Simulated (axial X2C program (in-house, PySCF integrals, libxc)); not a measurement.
Worked dissociation energy of LvF: PBE0, scalar-relativistic

Computed with an in-house relativistic program for diatomic molecules. Spin-free means the one-electron spin-free X2C Hamiltonian. Basis: Lv dyall-cv3z [14s16p11d8f1g], F dyall-av3z [7s6p3d2f] (cores contracted in-house); Gaussian nuclei, density fitting, unrestricted open shells. Masses: Lv 293 u (mass number), F 18.998 u.

Molecular state: M_S = 1/2, Λ = 1 (beyond evenly filled blocks: π+α, π+β, π-α).

* E(Lv) (2M_S = 2, M_L = 0): -51797.280921 hartree
* E(F) (2M_S = 1, M_L = 0): -99.770025 hartree
* E(LvF) at Re: -51897.172661 hartree
* ωe: 543.6 cm⁻¹
* ωexe: 2.24 cm⁻¹

(1) Work out De and D0.

The state is a single determinant with fixed occupations, the lowest that a limited PBE0 search found. De is counted from the lowest determinant-based energies of the atoms at the same level, without counterpoise correction. The functionals have no current-density term, which raises determinants with orbital currents, atoms included. Spin–orbit coupling changes these values markedly for this molecule (Re by over 0.02 Å or De by over 0.25 eV), so the spin-free numbers are a model. Spin-free De lacks the spin–orbit lowering of the heavy p-block atom, a tenth of an eV or more for 4p and 5p, up to an eV for 6p and one to two eV for 7p atoms, less what an open-shell molecule gains itself.

Each atomic determinant is the lowest at this level and need not be a pure term. Totals compare only within one Hamiltonian and basis.

Results:

(1) De = -51797.280921 + (-99.770025) − (-51897.172661) = 0.12172 hartree = 3.312 eV. The zero-point energy is ωe/2 − ωexe/4 = 271 cm⁻¹ = 0.034 eV, so D0 = 3.278 eV.

Run time: a run of the calculation behind this (2 atoms in its input) needed 11 s (wall time) on one thread of Intel Xeon at 2.3 GHz. The host was shared, so the time is rough.
